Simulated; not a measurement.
C3H9Li3⁺, that is (LiMe)3 ring with one electron fewer. Charge 1, multiplicity 2. Geometry PBE-D4/def2-SVP, that of the neutral singlet; atoms count from 1.

| atom | x (Å) | y (Å) | z (Å) |
| --- | --- | --- | --- |
| Li1 | -0.5071 | -0.8665 | -1.1522 |
| C2 | -2.0897 | 0.4432 | -0.9887 |
| Li3 | -0.8407 | 1.1557 | 0.5000 |
| C4 | 0.7830 | 1.3565 | 1.7450 |
| Li5 | 1.3458 | -0.2993 | 0.6329 |
| C6 | 1.3070 | -1.7980 | -0.7624 |
| H7 | -2.6671 | -0.4754 | -1.2724 |
| H8 | -2.8343 | 0.9736 | -0.3401 |
| H9 | -2.0775 | 1.0555 | -1.9249 |
| H10 | 0.6351 | 2.4516 | 1.5538 |
| H11 | 1.8815 | 1.3186 | 1.9634 |
| H12 | 0.3189 | 1.1875 | 2.7490 |
| H13 | 2.2678 | -1.5009 | -1.2549 |
| H14 | 1.6173 | -2.4962 | 0.0579 |
| H15 | 0.8602 | -2.5059 | -1.5064 |

**Question.** Estimate the Mulliken populations from the PBE0/def2-TZVP orbitals of the program.

**Answer.** 
| atom | charge (e) | spin (α − β) |
| --- | --- | --- |
| Li1 | 0.78 | -0.04 |
| C2 | -1.10 | 0.30 |
| Li3 | 0.83 | 0.01 |
| C4 | -1.11 | 0.29 |
| Li5 | 0.78 | -0.03 |
| C6 | -1.03 | 0.47 |
| H7 | 0.19 | 0.00 |
| H8 | 0.19 | 0.00 |
| H9 | 0.22 | 0.00 |
| H10 | 0.20 | 0.00 |
| H11 | 0.18 | 0.00 |
| H12 | 0.21 | 0.00 |
| H13 | 0.23 | 0.00 |
| H14 | 0.22 | 0.00 |
| H15 | 0.20 | 0.00 |
Mulliken values and Mayer orders depend strongly on the basis.

**Question.** Where does the spin sit?

**Answer.** Summed by element: Li -0.06, C 1.06, H 0.00, of 1 unpaired in all. Largest on single atoms: C6 0.47, C2 0.30, C4 0.29.
